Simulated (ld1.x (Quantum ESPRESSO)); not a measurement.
**Pseudopotential generation for cerium: ultrasoft, PBEsol, scalar-relativistic.**

* Element: Ce (Z = 58)
* Generator: ld1.x (Quantum ESPRESSO) 7.5
* Type: ultrasoft
* Functional: PBEsol
* Relativity: scalar-relativistic
* Frozen core: [Kr] 4d10
* Valence charge: 12
* Reference configuration: 4f1 5s2 5p6 5d1 6s1.75 6p0 (charge +0.25)
* Partial waves: 5s (bound): rcut 1.95, rcutus 2.15 bohr; 6s (bound): rcut 1.95, rcutus 2.15 bohr; 5p (bound): rcut 2.35, rcutus 2.50 bohr; 6p (bound, empty): rcut 2.35, rcutus 2.50 bohr; 5d (bound): rcut 2.90, rcutus 3.20 bohr; 5d channel at 0.2 Ry: rcut 2.90, rcutus 3.20 bohr; 4f (bound): rcut 0.75, rcutus 0.80 bohr; 4f channel at 0.3 Ry: rcut 0.75, rcutus 0.80 bohr
* Local potential: all-electron potential smoothed inside 3.15 bohr (lloc = -1)
* Core correction: a·sin(br)/r model core inside 0.40 bohr
* Augmentation charge: PSQ, radius 0.85 bohr

All-electron outer shells of the reference configuration (PBEsol, scalar-relativistic, ld1.x):

```csv
shell,level (eV),outermost node (bohr),outermost maximum (bohr)
4p,-212.19,0.33,0.62
4d,-111.78,0.31,0.66
5s,-41.99,0.75,1.37
5p,-24.60,0.81,1.55
4f,-6.80,–,0.71
6s,-4.91,1.81,3.68
5d,-4.37,0.92,2.15
6p,-2.31,2.15,4.72
```

(1) Is the overlap operator S = 1 + Σ q|β⟩⟨β| positive definite (Bessel basis up to 400 Ry)?

(2) Tests: 4f1 5s2 5p6 5d1 6s2 6p0; 4f1 5s2 5p6 5d1 6s1 6p0; 4f1 5s2 5p6 5d1 6s0 6p0; 4f1 5s2 5p6 5d1 6s0 6p1; 4f1 5s2 5p5 5d1 6s2 6p0; 4f0 5s2 5p6 5d2 6s1 6p0; 4f1 5s2 5p6 5d1 6s1.5 6p0. Which has the largest error in its energy relative to the reference configuration, and how large is it?

Results:

(1) No: its lowest eigenvalue is -0.026, in the s channel, so the generalised eigenproblem breaks down once the basis is large enough.

(2) 4f0 5s2 5p6 5d2 6s1 6p0, with -196 meV (all-electron minus pseudo) on +10.22 eV.

The ghost test of this file was not conclusive. Its overlap operator is not positive definite in a basis up to 400 Ry (lowest eigenvalue s -0.03), so the file is unfit for use: the generalised eigenproblem breaks down once the basis is large enough, and its test numbers describe a broken file.

Time and hardware: the run behind this needed 2.2 s of wall time on one thread (processor not recorded).
